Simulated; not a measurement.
Values are calculated unless marked as measured or tabulated.
Trend from V+ to Db+: ionisation energy by Delta-SCF between NIST ground configurations, and size. Level of theory: scalar-relativistic Kohn-Sham, BLYP, spin-polarised, spherical densities, finite nucleus; open shells are filled with parallel spins first (spin-orbit coupling, left out, can overturn this in heavy ions); Fermi nuclear charge, rms radius of each element as measured or else 0.836 A^(1/3) + 0.57 fm (a radial shooting solver on a logarithmic mesh with Libxc functionals).

| species | configuration | IE (eV) | NIST (eV) | kind | outermost | <r> outermost (bohr) | r at 0.001 e/bohr^3 (bohr) |
|---|---|---|---|---|---|---|---|
| V+ | [Ar] 3d4 | 15.667 | 14.63 | exp. | 3d | 1.52 | 3.63 |
| Nb+ | [Kr] 4d4 | 14.671 | 14.320 | semi-emp. | 4d | 2.04 | 4.05 |
| Ta+ | [Xe] 4f14 5d3 6s1 | 15.549 | 16.2 | semi-emp. | 6s | 3.02 | 4.35 |
| Db+ | [Rn] 5f14 6d2 7s2 | 16.273 | 14 | theory | 7s | 2.94 | 4.52 |

Reference values: NIST Atomic Spectra Database (exp. = measured, semi-emp. = semi-empirical, theory = theoretical value adopted there). Open shells are spherical and high-spin; term and fine-structure splittings are not resolved. Spin-orbit splitting is averaged out at the scalar-relativistic level.

Time and hardware: 8 timed runs behind this took 0.16 to 0.41 s of wall time each (median 0.29 s), on one thread (processor not recorded).
